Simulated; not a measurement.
An input meant for C₁₂H₁₁IO⁺, that is diphenyliodonium hydroxide with one electron fewer (charge 1, doublet).

```yaml
crystal:
  periodic: [false, false, false]
  atoms:
    - {symbol: O, position_ang: [-0.834020, -0.903574, 1.077341]}
    - {symbol: H, position_ang: [-1.724701, -0.810653, 0.674706]}
    - {symbol: C, position_ang: [-1.542968, 4.239526, 2.179808]}
    - {symbol: C, position_ang: [-0.959385, 4.331032, 0.906262]}
    - {symbol: C, position_ang: [-0.484924, 3.170779, 0.268607]}
    - {symbol: C, position_ang: [-0.600290, 1.934489, 0.914524]}
    - {symbol: I, position_ang: [0.365578, 0.266400, -0.254001]}
    - {symbol: C, position_ang: [0.848348, -1.779971, -1.061541]}
    - {symbol: C, position_ang: [1.613092, -1.700437, -2.230656]}
    - {symbol: C, position_ang: [2.045716, -2.883554, -2.855593]}
    - {symbol: C, position_ang: [1.706298, -4.128922, -2.303232]}
    - {symbol: C, position_ang: [0.937900, -4.191060, -1.129296]}
    - {symbol: C, position_ang: [0.501627, -3.012494, -0.497309]}
    - {symbol: C, position_ang: [-1.180609, 1.826174, 2.184205]}
    - {symbol: C, position_ang: [-1.651048, 2.991581, 2.815334]}
    - {symbol: H, position_ang: [-1.917011, 5.146403, 2.679004]}
    - {symbol: H, position_ang: [-0.876545, 5.306579, 0.401883]}
    - {symbol: H, position_ang: [-0.027762, 3.243869, -0.734893]}
    - {symbol: H, position_ang: [1.878983, -0.720446, -2.668026]}
    - {symbol: H, position_ang: [2.646141, -2.828915, -3.777208]}
    - {symbol: H, position_ang: [2.042774, -5.056229, -2.791528]}
    - {symbol: H, position_ang: [0.674351, -5.168667, -0.695349]}
    - {symbol: H, position_ang: [-0.099336, -3.032052, 0.421111]}
    - {symbol: H, position_ang: [-1.256521, 0.838997, 2.659611]}
    - {symbol: H, position_ang: [-2.105678, 2.921166, 3.816226]}
basis:
  gaussian: {orbitals: STO-3G}
total_charge: 1
magnetization: {spin_polarized: true, initial_magnetization: 1}
hamiltonian: {xc: {name: HF}}
correlation: {method: mp2, frozen_orbitals: {O: 0}}
scf: {lower_state_search: light}
output: {forces: true}
```

```sh
$ dft run in.yaml --threads 4 --pin off --events-out ev --progress --plain --max-ram 6963MiB
```

Output, abridged:

```
Functional definition: HF
Error: "frozen_orbitals" has no count for H
```

Q: Something in this input is off. What?

A: Frozen orbitals are typed for one element alone, and the program wants a count for each (the count typed has to fit that element's core, too). The program refused the input.

The calculation behind this (25 atoms in its input) lasted 0.05 s of wall time on 4 threads of Arm Neoverse V2. The host was shared, and the program was a development build.
